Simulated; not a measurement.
The nickel ion Ni7+, 21 electrons, occupied as [Ar] 3d3.

All-electron calculation, Dirac Kohn-Sham, PBE, spin-unpolarised, spherical densities, point nucleus; open shells fill j = l - 1/2 first. Program: a radial shooting solver on a logarithmic mesh with Libxc functionals.

Energy parts (eV):
| part | energy |
|---|---|
| total | -40938.973 |
| kinetic | 41619.415 |
| electron-nucleus | -95154.281 |
| Hartree | 14188.522 |
| exchange-correlation | -1592.629 |

Orbitals (lengths in bohr, moments of r in powers of bohr):
| orbital | occ. | eigenvalue (eV) | <r^2> |
|---|---|---|---|
| 1s1/2 | 2 | -8363.464 | 0.003936 |
| 2s1/2 | 2 | -1138.453 | 0.07060 |
| 2p1/2 | 2 | -1012.849 | 0.05575 |
| 2p3/2 | 4 | -995.3810 | 0.05730 |
| 3s1/2 | 2 | -252.5775 | 0.5619 |
| 3p1/2 | 2 | -213.2861 | 0.5870 |
| 3p3/2 | 4 | -210.6767 | 0.5988 |
| 3d3/2 | 3 | -146.1807 | 0.6279 |
| 3d5/2 | 0 | -145.7921 | 0.6315 |

The highest occupied level is 3d3/2 at -146.18 eV. The density falls to 0.001 e/bohr^3 at r = 2.03 bohr. Summed over all electrons, <r^2> = 7.067 bohr^2, which gives a Langevin (diamagnetic) susceptibility term of -5.6 x 10^-6 cm^3/mol. For comparison, the ionisation energy in NIST's Atomic Spectra Database is 162 eV (theoretical). In exact Kohn-Sham theory the highest level is minus the ionisation energy, but local and semilocal functionals leave it too shallow, through self-interaction and a potential that decays too fast; potentials with the right tail come closer.

Beside tabulated values, note that spin-unpolarised runs miss the spin-polarisation part of the exchange energy of open shells.

Timing: the run behind this needed 0.11 s of wall time on one thread (processor not recorded).
